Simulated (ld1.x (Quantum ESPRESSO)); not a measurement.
# einsteinium: TM semilocal pseudisation with LDA (PZ), scalar-relativistic reference atom.

ld1.x (Quantum ESPRESSO) 7.5 input, shortened:

```
&input
   title='Es', zed=99., rel=1, dft='PZ', iswitch=3,
   config='[Rn] 5f11 6d0 7s2 7p0'
 /
 &inputp
   pseudotype=1, tm=.true., lloc=2,
   nlcc=.false.
 /
4
7S  1  0   2.00   0.00  3.50  3.50  0.0
7P  2  1   0.00   0.00  4.05  4.05  0.0
5F  4  3  11.00   0.00  1.20  1.20  0.0
6D  3  2   0.00   0.00  3.40  3.40  0.0
 &test
   configts(1)='5f11 6d0 7s2 7p0'
 /
```

Poles of the logarithmic derivatives, all-electron (AE) and pseudo (PS). s: poles at 0.1, 3.0 (AE) and 0.1, 2.3, 4.8 (PS) Ry. p: poles at -1.8, 0.9, 4.2 (AE) and 0.8, 3.0 (PS) Ry. d: poles at 0.2, 2.3 (AE) and 0.2, 2.3 (PS) Ry. f: poles at 1.7, 4.4 (AE) and 1.7, 4.4 (PS) Ry. Test radius 4.42 bohr.

- Cutoffs needed: 180 Ry and 200 Ry (the cutoffs (Ry, on a coarse ladder) from which the occupation-weighted sum of valence levels, in a spherical-Bessel basis at the reference potential, stays within 10 and 1 mRy of its value at 400 Ry)
- Ghost test: no extra level below or beside the all-electron valence levels (s, p, f, d tested); the semilocal form is local in each channel, so this says nothing of the separable form that plane-wave codes build from it (spherical-Bessel basis up to 400 Ry, 20 bohr box)
- Largest excitation error: -2433 meV (all-electron minus pseudo) for 5f9 6d0 7s0 7p0, out of 7 test configurations

The run behind this took 2.4 s (wall time) on one thread (processor not recorded).
